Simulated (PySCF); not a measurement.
The PySCF input:
```python
from pyscf import gto, scf, dft

mol = gto.Mole()
mol.atom = '''
    Se    0.000000    0.000000    0.000000
'''
mol.basis = '3-21g'
mol.charge = 0
mol.spin = 2
mol.verbose = 4
mol.build()

mf = dft.UKS(mol)
mf.xc = 'scan'
mf.kernel()
```

Question: Give the number of basis functions at the level SCAN/3-21G run with PySCF.

Answer: 22

Question: What <S^2> does SCAN/3-21G give?

Answer: 2.000

Question: Estimate the total energy that SCAN/3-21G returns for this input.

Answer: -2390.2877 Eh

Question: What HOMO energy does SCAN/3-21G give?

Answer: -5.46 eV

These values belong to the state on which the SCF converged, which isn't shown to be the lowest.
